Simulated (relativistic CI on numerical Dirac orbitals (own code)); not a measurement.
## What each ingredient does to the levels of At VIII

Base calculation: Dirac-Coulomb-Breit CI, orbitals from a KLI potential per configuration, QED by a radiative potential, unscaled Slater integrals.

Configurations in the expansion (outside the closed core [Kr] 4d10 4f14): 5s²5p⁶5d¹⁰, 5s²5p⁶5d⁹6s, 5s²5p⁶5d⁹5f, 5s²5p⁶5d⁹6p, 5s²5p⁶5d⁹5g, 5s²5p⁶5d⁹6d, 5s²5p⁶5d⁹7s, 5s²5p⁶5d⁹7p, 5s²5p⁵5d¹⁰5f, 5s²5p⁶5d⁹6f, 5s²5p⁶5d⁹7d, 5s²5p⁶5d⁹8s, 5s²5p⁶5d⁹8p, 5s²5p⁶5d⁹7f, 5s²5p⁵5d¹⁰5g, 5s²5p⁵5d¹⁰6s, 5s5p⁶5d¹⁰5f, 5s²5p⁵5d¹⁰6p, 5s5p⁶5d¹⁰5g, 5s²5p⁵5d¹⁰6d. Double excitations out of closed p, d and f shells are left out; levels of such configurations are missing from the list, as are those of other unlisted configurations, and high levels can miss mixing partners.

The lowest level and the first level of each name with at least 55 % of one term (blank where a level has no safe partner in the second run):

```tsv
Level	Base (cm⁻¹)	Shift (cm⁻¹)
5s²5p⁶5d¹⁰ ¹S0	0	0
5s²5p⁶5d⁹6s ³D3	238616	-840
5s²5p⁶5d⁹6s ³D2	244272	-836
5s²5p⁶5d⁹6s ³D1	271317	-921
5s²5p⁶5d⁹6s ¹D2	276427	-910
5s²5p⁶5d⁹6p ³P°2	353278	-159
5s²5p⁶5d⁹6p ³F°2	387493	-234
5s²5p⁶5d⁹6p ³F°4	401743	-185
5s²5p⁶5d⁹6p ¹D°2	406832	-185
5s²5p⁶5d⁹6p ¹P°1	407826	-192
5s²5p⁶5d⁹6p ³D°3	411390	-182
5s²5p⁶5d⁹6p ³P°0	427899	-267
5s²5p⁶5d⁹6p ³D°1	438397	-259
5s²5p⁶5d⁹6p ³D°2	442905	-262
```

At this charge configurations can still be misplaced by up to about 7 % of their energy. Levels and lines within the n = 5 or 6 shells can be off by up to 10 % or somewhat more, and those that change n by about 2 %, since core polarisation is missing. Levels that differ in their count of f electrons can be misplaced by several ten thousand cm⁻¹, since the correlation energy of f electrons is missing or only estimated; rates across such gaps can be off by orders of magnitude.

Task: One thing was changed in a second run, which moved the levels as shown. Which?
A. QED terms removed
B. configuration mixing switched off
C. one mean potential for all configurations
D. Breit term removed

Result: A. QED terms removed. QED shifts follow the density of s (and p1/2) electrons at the nucleus, so configurations move by their count of such electrons; where none moves, the smaller shifts of p3/2 electrons and of j = l + 1/2 against j = l − 1/2 set the pattern.

LS names give the leading component of a level, which can be under half, so a name can repeat, a term be missing and a line seem to break the LS rules.

Timing: of two timed runs behind this, the shorter needed 2.7 s of wall time and the longer 3 s, on one thread of Intel Xeon Platinum 8375C (Ice Lake). The hosts were shared with other jobs.
